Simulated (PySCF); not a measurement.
# Peak assignment

Geometry:
| atom | x (Å) | y (Å) | z (Å) |
| --- | --- | --- | --- |
| F1 | 2.455 | 0.352 | 1.446 |
| C2 | 2.517 | 0.223 | 0.099 |
| F3 | 3.763 | -0.202 | -0.211 |
| C4 | 1.501 | -0.786 | -0.383 |
| C5 | 0.079 | -0.345 | -0.172 |
| C6 | -0.701 | 0.090 | -1.248 |
| C7 | -2.009 | 0.529 | -1.052 |
| C8 | -2.556 | 0.541 | 0.229 |
| C9 | -1.786 | 0.112 | 1.310 |
| C10 | -0.480 | -0.327 | 1.112 |
| H11 | 2.370 | 1.224 | -0.344 |
| H12 | 1.713 | -1.728 | 0.148 |
| H13 | 1.697 | -0.961 | -1.451 |
| H14 | -0.278 | 0.079 | -2.257 |
| H15 | -2.604 | 0.861 | -1.906 |
| H16 | -3.581 | 0.884 | 0.386 |
| H17 | -2.208 | 0.118 | 2.318 |
| H18 | 0.120 | -0.656 | 1.963 |

[PySCF 2.14: geometry from PBE0-D3(BJ)/def2-SVP; NMR shieldings at KT2/pcSseg-1/GIAO; rapidly exchanging positions averaged; a single conformation; non-relativistic Hamiltonian; no solvent]

Shifts are taken against calculated references (same method and geometry level): TMS for $^{13}$C and $^{1}$H.

Q: Assign these signals to the numbered atoms. $^{13}$C{$^{1}$H} NMR (computed): δ 128.0 (C), 125.5 (CH), 123.6 (CH), 122.7 (CH), 120.6 (CH), 45.2 (CH2).

A: 
128.0 → C5, substituted aromatic carbon
125.5 → C6/C10, aromatic CH
123.6 → C7/C9, aromatic CH
122.7 → C8, aromatic CH
120.6 → C2, sp3 CH bonded to 2 F: 2 electronegative neighbours deshield it
45.2 → C4, sp3 CH2 on an aromatic ring: aliphatic region, no heteroatom directly attached

C6/C10 and C7/C9; C7/C9 and C8 lie closer than the usual error of such a calculation, so a measured spectrum could show them in the other order.

Q: Assign these signals to the numbered atoms. $^{1}$H NMR (400 MHz, computed): δ 7.17 (m, 2H), 7.14 (m, 2H), 7.13 (m, 1H), 5.69 (m, 1H), 2.79 (m, 2H).

A: 
```tsv
δ (ppm)	atoms	environment	reason
7.17	H15/H17	hydrogen on an aromatic CH	aromatic region
7.14	H14/H18	hydrogen on an aromatic CH	–
7.13	H16	hydrogen on an aromatic CH	–
5.69	H11	hydrogen on an sp3 CH bonded to 2 F	its carbon carries F, which withdraws density
2.79	H12/H13	hydrogen on an sp3 CH2 on an aromatic ring	benzylic-type position, deshielded by the ring
```

H15/H17 and H14/H18; H14/H18 and H16 lie closer than the usual error of such a calculation, so a measured spectrum could show them in the other order.

Splittings by $^{19}$F in the carbon and heteronuclear signals aren't shown, as no couplings were computed. Shifts are as computed. Against solution values, carbons near 30 ppm lie about +2 ppm off and those near 130 ppm about -5 ppm. Of 1211 compounds with measured shifts, 218 miss one by over three times the rms of a fit or turn the order of signals round; such compounds aren't used in these exercises. No couplings were computed; multiplicities are counted from neighbouring protons, with m where these are inequivalent, close in shift, in a saturated or five-membered ring or joined by F or P, and br s for small geminal =CH2 splittings.

The KT2/pcSseg-1 NMR shielding run behind this (18 atoms in its input) needed 55 s on one thread (processor not recorded).
